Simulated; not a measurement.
Question: Excited configurations of U28+: one electron is placed in a higher orbital outside [Kr] 4d10 4f14 5s2 5p1. The ground configuration is [Kr] 4d10 4f14 5s2 5p2. Method: Dirac Kohn-Sham, LDA (Slater exchange, Perdew-Wang correlation), spin-unpolarised, spherical densities, point nucleus; open shells are shared between the two j in proportion to 2j + 1; computed with a radial shooting solver on a logarithmic mesh with Libxc functionals. Excitation = E - E(ground); binding = E(ion) - E, where the ion is the core of charge +29; n* = 29/sqrt(2 binding) in atomic units. These energies are relativistic, and a one-electron ion of charge +29 with no core already has n* below n in this formula (Dirac formula, point nucleus, mean over j: 5d 4.994, 5f 4.997, 6s 5.980, 6p 5.988, 6d 5.994, 6f 5.996, 7s 6.980, 7p 6.987, 7d 6.993, 7f 6.996). The quantum defect is therefore taken as that value minus n*, so that it holds no relativistic shift of the bare ion. Eigenvalue and <r> are those of j = l + 1/2.

| outer orbital | excitation (eV) | binding (eV) | n* | quantum defect | eigenvalue (eV) | <r> (bohr) |
|---|---|---|---|---|---|---|
| 5d | 136.10 | 740.62 | 3.931 | 1.064 | -719.65 | 0.7292 |
| 5f | 270.47 | 606.25 | 4.344 | 0.653 | -590.37 | 0.7815 |
| 6s | 294.39 | 582.33 | 4.433 | 1.547 | -572.24 | 1.031 |
| 6p | 348.01 | 528.71 | 4.652 | 1.336 | -508.68 | 1.126 |
| 6d | 413.78 | 462.94 | 4.972 | 1.022 | -452.03 | 1.203 |
| 6f | 479.72 | 397.00 | 5.369 | 0.628 | -388.58 | 1.297 |
| 7s | 490.60 | 386.12 | 5.444 | 1.536 | -379.89 | 1.546 |
| 7p | 520.13 | 356.59 | 5.665 | 1.323 | -344.88 | 1.668 |
| 7d | 557.18 | 319.54 | 5.984 | 1.009 | -312.71 | 1.775 |

Estimate the row for 7f.

Answer: excitation (eV) 594.98; binding (eV) 281.74; n* 6.373; quantum defect 0.623; eigenvalue (eV) -276.29; <r> (bohr) 1.907. The Delta-SCF ionisation energy is 876.72 eV (NIST Atomic Spectra Database: 930 eV, theoretical). Self-interaction in the functional shifts the binding energies and quantum defects, so they are the method's values and not measured ones. Spin polarisation and multiplet splitting are left out, so open shells lie too high by an amount that depends on their filling. Sharing an open shell by 2j + 1 raises it above the true ground level by a part of the spin-orbit splitting, which enters the differences from NIST.

Beside tabulated values, note that spin-unpolarised runs miss the spin-polarisation part of the exchange energy of open shells.

Timing: 12 timed runs behind this took 0.16 to 0.18 s of wall time each (median 0.17 s), on one thread (processor not recorded).
